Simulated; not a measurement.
Rf-, configuration [Rn] 5f14 6d3 7s2. Calculated with a radial shooting solver on a logarithmic mesh with Libxc functionals: scalar-relativistic Kohn-Sham, LDA (Slater exchange, VWN5 correlation), spin-polarised, spherical densities, point nucleus; open shells are filled with parallel spins first (spin-orbit coupling, left out, can overturn this in heavy ions); hard spherical wall at 8 bohr.

Unscreened Slater integrals over Kohn-Sham orbitals (eV). They are taken over the spin-up orbitals. Empty in this configuration: 7p.

integral,value
"F0(6d,6d)",8.1935
"F2(6d,6d)",3.9791
"F4(6d,6d)",2.5286
"F0(6d,7s)",7.5957
"G2(6d,7s)",3.3303
"F0(6d,5f)",10.948
"F2(6d,5f)",2.5672
"F4(6d,5f)",1.1989
"G1(6d,5f)",1.1234
"G3(6d,5f)",0.85659
"G5(6d,5f)",0.64858
"F0(6d,6p)",10.449
"F2(6d,6p)",4.1189
"G1(6d,6p)",4.1036
"G3(6d,6p)",2.5187
"F0(6d,7p)",6.1810
"F2(6d,7p)",2.6474
"G1(6d,7p)",2.3862
"G3(6d,7p)",1.6162
"F0(7s,7s)",7.2394
"F0(7s,5f)",9.2893
"G3(7s,5f)",0.36994
"F0(7s,6p)",8.9818
"G1(7s,6p)",0.89219
"F0(7s,7p)",6.0626
"G1(7s,7p)",3.3583
"F0(5f,5f)",26.186
"F2(5f,5f)",13.001
"F4(5f,5f)",8.5186
"F6(5f,5f)",6.2700
"F0(5f,6p)",19.351
"F2(5f,6p)",8.0457
"G2(5f,6p)",4.7525
"G4(5f,6p)",3.5660
"F0(5f,7p)",6.8825
"F2(5f,7p)",0.78849
"G2(5f,7p)",0.18517
"G4(5f,7p)",0.16198
"F0(6p,6p)",16.681
"F2(6p,6p)",9.0736
"F0(6p,7p)",6.7389
"F2(6p,7p)",1.3041
"G0(6p,7p)",0.20870
"G2(6p,7p)",0.27909
"F0(7p,7p)",5.4830
"F2(7p,7p)",3.1976

Derived for the open shells (J is the average intra-shell exchange parameter used in DFT+U). 6d: Racah B = F2/49 - 5 F4/441 = 0.05254 eV, C = 35 F4/441 = 0.2007 eV, C/B = 3.82, F4/F2 = 0.635, J = (F2 + F4)/14 = 0.4648 eV.

Run time: the calculation behind this took 0.54 s of wall time on one thread (processor not recorded).
